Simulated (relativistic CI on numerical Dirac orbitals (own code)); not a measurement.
## Electric-dipole transitions in Fr21+

Method of calculation: Dirac-Coulomb-Breit CI, separate exchange-only KLI orbitals for each configuration, model QED (radiative potential, 1s self-energy scaled to tabulated hydrogen-like ionisation energies), unscaled Slater integrals (own radial code, finite nucleus).

Configurations in the expansion (outside the closed core [Kr] 4d10): 4f14 5s2 5p4, 4f14 5s 5p5, 4f14 5s2 5p3 5d, 4f14 5p6, 4f14 5s 5p4 5d, 4f14 5s2 5p3 5f, 4f13 5s2 5p5, 4f14 5s 5p4 5f, 4f14 5s2 5p3 5g, 4f14 5s2 5p3 6s, 4f14 5p5 5d. Double excitations out of closed p, d and f shells are left out; levels of such configurations are missing from the list, as are those of other unlisted configurations, and high levels can miss mixing partners.

```tsv
λ vac (nm)	Lower	Upper	A (s⁻¹)	log gf	S velocity/length
8.8223	4f14 5s2 5p4 3P_2 [1]	4f14 5s2 5p3 5d 3S°_1 [30]	1.05e+12	0.57	0.78
8.8243	4f14 5s2 5p4 3P_2 [1]	4f14 5s2 5p3 5d 3P°_2 [29]	1.06e+12	0.79	0.80
8.8294	4f14 5s2 5p4 3P_2 [1]	4f14 5s2 5p3 5d 3D°_3 [28]	1.07e+12	0.94	0.83
8.9071	4f14 5s2 5p4 1S_0 [2]	4f14 5s2 5p3 5d 1P°_1 [32]	9.43e+11	0.53	0.81
8.9506	4f14 5s2 5p4 1D_2 [4]	4f14 5s2 5p3 5d 1F°_3 [55]	9.53e+11	0.90	0.84
10.213	4f14 5s2 5p3 5d 3F°_2 [5]	4f14 5s2 5p3 5f 3F_3 [83]	4.78e+11	0.72	0.87
10.407	4f14 5s2 5p3 5d 3F°_3 [8]	4f14 5s2 5p3 5f 1G_4 [80]	3.46e+11	0.70	0.94
10.631	4f14 5s2 5p3 5d 3G°_4 [20]	4f14 5s2 5p3 5f 1H_5 [127]	4.06e+11	0.88	1.05
11.079	4f14 5s2 5p3 5d 3F°_4 [11]	4f14 5s2 5p3 5f 3G_5 [78]	5.46e+11	1.04	0.95
11.118	4f14 5s2 5p4 1D_2 [4]	4f14 5s 5p5 1P°_1 [39]	6.70e+11	0.57	0.84
11.147	4f14 5s2 5p3 5d 5D°_4 [23]	4f14 5s2 5p3 5f 5F_5 [121]	4.91e+11	1.00	0.94
11.224	4f14 5s2 5p4 3P_1 [3]	4f14 5s2 5p3 5d 1D°_2 [38]	4.67e+11	0.64	0.77
11.241	4f14 5s2 5p3 5d 3G°_5 [27]	4f14 5s2 5p3 5f 3H_6 [130]	4.27e+11	1.02	1.05
11.293	4f14 5s2 5p4 3P_0 [9]	4f14 5s2 5p3 5d 3D°_1 [72]	8.43e+11	0.68	0.74
11.404	4f14 5s 5p5 3P°_2 [14]	4f14 5s 5p4 5d 3D_3 [88]	4.05e+11	0.74	0.80
11.494	4f14 5s2 5p4 1D_2 [4]	4f14 5s2 5p3 5d 1D°_2 [38]	3.26e+11	0.51	0.68
11.552	4f14 5s2 5p3 5d 3D°_3 [12]	4f14 5s2 5p3 5f 3F_4 [85]	4.34e+11	0.89	1.03
11.775	4f14 5s2 5p4 1D_2 [4]	4f14 5s2 5p3 5d 1F°_3 [37]	3.88e+11	0.75	0.79
11.833	4f14 5s2 5p4 3P_2 [1]	4f14 5s 5p5 3P°_2 [14]	2.18e+11	0.36	0.90
12.076	4f14 5s2 5p4 3P_2 [1]	4f14 5s2 5p3 5d 3D°_3 [12]	2.86e+11	0.64	0.80
```

Terms are leading LS components. Brackets give the number of a level in order of energy, since labels repeat. The list gives strong lines, with weight on those to low levels, among the lowest 200 of 278 levels, so that lines to higher ones, which can be the strongest, are missing. Levels whose partners in the same complex of configurations lie outside the list can be far off, and so can their lines. Rates are taken at the computed energies, electric ones in the length gauge. A velocity-to-length ratio far from 1 marks an uncertain rate.

At this charge energies of transitions that change n are usually good to better than 1 %, and those within a shell (Δn = 0) to a few per cent.

LS names give the leading component of a level, which can be under half, so a name can repeat, a term be missing and a line seem to break the LS rules.

Cost: the run behind this needed 1.5 s (wall time) on one thread of Intel Xeon Platinum 8259CL (Skylake/Cascade Lake). The host was shared with other jobs.
